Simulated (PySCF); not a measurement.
Computed with PBE-D3(BJ)/def2-TZVP // B3LYP-D3(BJ)/def2-TZVP (PySCF). Gas-phase values, no solvent. One relaxed conformer stands for a flexible species; it need not be the lowest. Delta-SCF ions had no search for a lower state. 

Reference species (SMILES): `B=C(N)N` (N–C–N–H torsion -64°, N–C–N–H torsion -64°) (neutral, multiplicity 1).

```yaml
S1 oscillator strength: 0.003
vertical ionisation energy (Delta-SCF): 7.11 eV
```

Changed species: `[H]/N=C(\B)N` (H–B–C–N torsion -122°, N–C–N–H torsion 7°).

**Question.** What does the change do to the S1 oscillator strength and vertical ionisation energy (Delta-SCF)?

**Answer.** the S1 oscillator strength hardly moves; the vertical ionisation energy (Delta-SCF) goes up by 2.22 eV, to 9.33 eV.
